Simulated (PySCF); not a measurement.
Constitutional and geometric isomers with formula CH4B2O. Isolated molecules, 0 K electronic values unless said otherwise. One relaxed conformer stands for each flexible species; it need not be the lowest. Strings in code marks are SMILES.

Calculation: PBE-D3(BJ)/def2-TZVP // B3LYP-D3(BJ)/def2-TZVP (PySCF 2.14.0). Excitations are Tamm–Dancoff values on a coarser integration grid. The basis has no diffuse functions, so Rydberg states are missing or too high.

| species | T1 excitation (TDA) (eV) | LUMO (eV) | brightest of the four lowest singlets (TDA) (eV) |
|---|---|---|---|
| `B(C)B=O` | 4.06 | … | 5.59 |
| `COB=B` | 3.56 | -4.00 | 4.79 |
| `B=BCO` | … | -4.79 | – |
| `BOB=C` | 2.52 | -2.38 | 3.65 |
| `BCB=O` | 4.80 | -3.06 | – |
| `O1CBB1` | 2.07 | … | – |
| `BB1CO1` | … | … | 4.28 |
| `C(=O)BB` | 2.47 | -3.11 | 3.26 |

### Question
What belongs in the gaps?

### Answer

- `B(C)B=O`, LUMO (eV): -3.72
- `B=BCO`, T1 excitation (TDA) (eV): 1.67
- `O1CBB1`, LUMO (eV): -3.61
- `BB1CO1`, T1 excitation (TDA) (eV): 3.21
- `BB1CO1`, LUMO (eV): -3.17
